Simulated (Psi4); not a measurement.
HCu, singlet, geometry from GFN2-xTB (such geometries of metal compounds can be far from the true shape).

Psi4 was given this input:
```
memory 2 GB

molecule mol {
0 1
  Cu   -0.000000   -0.000000   -0.047474
  H     0.000000    0.000000    1.376745
}

set basis def2-svp
set reference rks

energy('m06-2x')
print_variables()
```

Question: What number of basis functions does M06-2X/def2-SVP run with Psi4 give?

Answer: 36

Question: Give the nuclear repulsion energy at the level M06-2X/def2-SVP.

Answer: 10.7751 Eh

Question: Give the dipole moment at the level M06-2X/def2-SVP.

Answer: 2.98 D
